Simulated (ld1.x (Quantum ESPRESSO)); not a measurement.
Logarithmic derivatives: F, ultrasoft

fluorine, ultrasoft, made with ld1.x (Quantum ESPRESSO) 7.5 (PBE, scalar-relativistic). Core [He], reference 2s2 2p4.5 (charge +0.5). Waves: 2s (bound): rcut 0.65, rcutus 0.85 bohr; 2s channel at -1.5 Ry: rcut 0.65, rcutus 0.85 bohr; 2p (bound): rcut 0.95, rcutus 1.10 bohr; 2p channel at -0.15 Ry: rcut 0.95, rcutus 1.10 bohr; 3d channel at 0.35 Ry: rcut 1.10, rcutus 1.15 bohr; 3d channel at 1.5 Ry: rcut 1.10, rcutus 1.15 bohr. Local part: all-electron potential smoothed inside 0.80 bohr (lloc = -1). Core correction: Bessel-smoothed model core inside 0.40 bohr. Augmentation charge: built from norm-conserving waves at rcut, not smoothed further.

The phase is arctan(r·u′/u) with u = r·R(r), unwrapped; energies in Ry, scanned from -5 to 5 Ry. A pole is an energy at which the radial function vanishes at the test radius. The pseudo phase is shifted by a multiple of π to meet the all-electron one at the reference energy, and phase errors are pseudo minus all-electron; the curves can meet again beyond the range given. Levels narrower than the energy grid can be missing from the lists of poles.

```csv
channel,radius (bohr),reference energy (Ry),"poles, all-electron","poles, pseudo",unbroken range about the reference energy with phases within 0.05 rad,phase error 1 Ry above the reference energy (rad)
s,1.25,-2.81,0.19,0.18,the whole range,+0.000
p,1.25,-1.41,1.02,1.02,the whole range,+0.000
d,1.25,0.35,none,none,the whole range,+0.000
```

The ghost test of this file was not conclusive. Its overlap operator is not positive definite in a basis up to 400 Ry (lowest eigenvalue d -0.45), so the file is unfit for use: the generalised eigenproblem breaks down once the basis is large enough, and its test numbers describe a broken file.

Phases in the p channel:

| E (Ry) | all-electron | pseudo |
| --- | --- | --- |
| -5.00 | 1.097 | 1.097 |
| -4.74 | 1.072 | 1.072 |
| -4.48 | 1.042 | 1.042 |
| -4.22 | 1.007 | 1.007 |
| -3.96 | 0.965 | 0.965 |
| -3.70 | 0.913 | 0.913 |
| -3.44 | 0.847 | 0.847 |
| -3.18 | 0.763 | 0.763 |
| -2.92 | 0.653 | 0.653 |
| -2.66 | 0.505 | 0.505 |
| -2.40 | 0.307 | 0.306 |
| -2.14 | 0.050 | 0.050 |
| -1.88 | -0.250 | -0.250 |
| -1.62 | -0.548 | -0.548 |
| -1.36 | -0.800 | -0.800 |
| -1.10 | -0.995 | -0.995 |
| -0.84 | -1.140 | -1.140 |
| -0.58 | -1.249 | -1.249 |
| -0.32 | -1.333 | -1.333 |
| -0.06 | -1.399 | -1.399 |
| 0.20 | -1.452 | -1.452 |
| 0.46 | -1.496 | -1.496 |
| 0.72 | -1.533 | -1.533 |
| 0.98 | -1.566 | -1.566 |
| 1.24 | -1.594 | -1.594 |
| 1.50 | -1.620 | -1.620 |
| 1.76 | -1.643 | -1.643 |
| 2.02 | -1.664 | -1.665 |
| 2.28 | -1.685 | -1.685 |
| 2.54 | -1.704 | -1.704 |
| 2.80 | -1.722 | -1.723 |
| 3.06 | -1.740 | -1.741 |
| 3.32 | -1.758 | -1.758 |
| 3.58 | -1.775 | -1.776 |
| 3.84 | -1.793 | -1.794 |
| 4.10 | -1.811 | -1.812 |
| 4.36 | -1.829 | -1.831 |
| 4.62 | -1.848 | -1.850 |
| 4.88 | -1.868 | -1.871 |

Run time: the run behind this needed 1.4 s (wall time) on one thread (processor not recorded).
